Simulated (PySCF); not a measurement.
Al(Et)(OH)(OMe) (C3H9AlO2), SMILES [O](C)[Al]([OH])[CH2]C. Atoms are numbered in the order given.

```xyz
15

Al    -0.0677     0.0811     0.0626
C      1.8099    -0.3183    -0.2654
C      2.8277     0.6226     0.3976
H      1.9560    -0.3375    -1.3617
H      1.9841    -1.3635     0.0520
H      2.7229     0.6278     1.4946
H      2.6954     1.6648     0.0649
H      3.8680     0.3343     0.1683
O     -0.4672     1.4144     1.0510
H     -1.3415     1.7264     1.2969
O     -1.2613    -0.9049    -0.6411
C     -2.6434    -1.0508    -0.7235
H     -2.9594    -2.0395    -0.3413
H     -3.1965    -0.2827    -0.1457
H     -2.9857    -0.9814    -1.7731
```

The structure is a stationary point at B3LYP-D3(BJ)/def2-SVP. One conformer was computed; it need not be the lowest.

These are PySCF with ωB97X/def2-TZVP values and carry that method's errors.

Atomic charges (e):

```
atom  meta-Löwdin  Mulliken    IAO  Löwdin
----  -----------  --------  -----  ------
Al1          1.14         ?   1.28    0.02
C2          -0.50         ?  -0.63   -0.41
C3          -0.31         ?  -0.39   -0.32
H4           0.12      0.12   0.14    0.15
H5           0.12      0.12   0.14    0.15
H6           0.11      0.11   0.13    0.12
H7           0.11      0.11   0.13    0.12
H8           0.10      0.11   0.13    0.11
O9          -0.79         ?  -0.84   -0.13
H10          0.34         ?   0.36    0.18
O11         -0.64     -0.37  -0.67    0.08
C12         -0.08     -0.15  -0.16   -0.37
H13          0.10      0.10   0.13    0.10
H14          0.08      0.08   0.11    0.10
H15          0.10      0.10   0.13    0.10
```

Problem. What belongs in the gaps? (The exact figures need the calculation; the answer reports its results.)

Solution. 
- Al1, Mulliken: 0.66
- C2, Mulliken: -0.42
- C3, Mulliken: -0.34
- O9, Mulliken: -0.58
- H10, Mulliken: 0.32
